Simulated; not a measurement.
Reaction (substitution at a C–N bond): `CN[Si](F)(Cl)OC` + `C#CO` → `C#COC` + `CO[Si](N)(F)Cl`

Computed with an electronic-structure code on PBE0-D4/def2-TZVP structures; ΔE is electronic, products minus reactants. CCSD(T)/CBS is the MP2 limit (def2-TZVPP, def2-QZVPP) plus CCSD(T) − MP2 in def2-TZVPP, frozen cores. This one scheme is used for every species. Functionals use def2-TZVPP. B3LYP here is the variant with VWN-RPA as its local correlation; programs differ in this. Each species was taken in one conformer, which may not be the lowest.

| level | ΔE (kJ/mol) | difference from CCSD(T)/CBS |
| --- | --- | --- |
| PBE-D4 | 1.4 | 1.5 |
| B3LYP-D4 | -2.4 | -2.3 |
| ωB97M-V | -0.6 | -0.5 |
| PBE | -1.8 | -1.7 |
| PBE0 | -0.9 | -0.8 |
| B3LYP | -7.3 | -7.2 |
| MP2/def2-TZVPP | 0.1 | 0.2 |
| SCS-MP2/def2-QZVPP | -2.2 | -2.1 |
| HF/CBS(def2) | -11.1 | -11.0 |
| MP2/CBS(def2) | 0.1 | 0.2 |
| CCSD(T)/CBS | -0.1 | 0 |

Largest T1 diagnostic among the species: 0.013.

In def2-TZVPP, CCSD(T) changes the Hartree–Fock value by +10.5 kJ/mol (the triples alone add +0.4 kJ/mol) and MP2 changes it by +10.7 kJ/mol. The D4 term adds +4.9 kJ/mol with B3LYP and +3.1 kJ/mol with PBE0; it sums over pairs of atoms, weighted by their polarisabilities, and B3LYP, whose exchange is more repulsive, gets the larger term.

CCSD(T)/CBS has its own doubt, a few kJ/mol and more with outer-core shells, so smaller differences from it don't rank the levels.

Wall times of runs on species here (5 to 14 atoms): PBE0-D4/def2-TZVPP single point (4 runs), 0.45 to 5.5 s each on 2 to 4 threads, plus one NVIDIA H100 GPU for one of the runs; PBE0-D4/def2-TZVP vibrational analysis (2 runs), 10 s to 2.9 min each on 4 threads. They ran on AMD EPYC 7R13 or Arm Neoverse V2 (where recorded). Some hosts and some GPUs were shared, so the times are rough. The program was a development build.
